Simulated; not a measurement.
Problem. Coherent X-ray form factor from a spherical all-electron density. All-electron calculation, scalar-relativistic Kohn-Sham, SCAN, spin-polarised, spherical densities, finite nucleus; meta-GGA in the generalised Kohn-Sham scheme; Fermi nuclear charge, rms radius of each element as measured or else 0.836 A^(1/3) + 0.57 fm. Program: a radial shooting solver on a logarithmic mesh with Libxc functionals.

sin(theta)/lambda (1/angstrom),f0 (electrons)
0.05,84.521
0.1,83.129
0.15,80.941
0.2,78.134
0.25,74.906
0.3,71.453
0.4,64.498
0.5,58.117
0.6,52.589
0.8,43.843
1,37.318
1.25,31.066
1.5,26.066
2,18.847

The species is in the configuration that NIST lists as its ground one. Which atom or ion scatters so?

Solution. The curium ion Cm11+, [Hg] 5f3 6p2. Extrapolating in s^2 from the first two rows gives f0(0) = 85.0, near the electron count 85; among species with that count, the fall with angle is slower the higher Z, and the table is that of Z = 96; from so few rows the species is fixed only to a neighbour or two.

Timing: the run behind this took 0.29 s of wall time on one thread (processor not recorded).
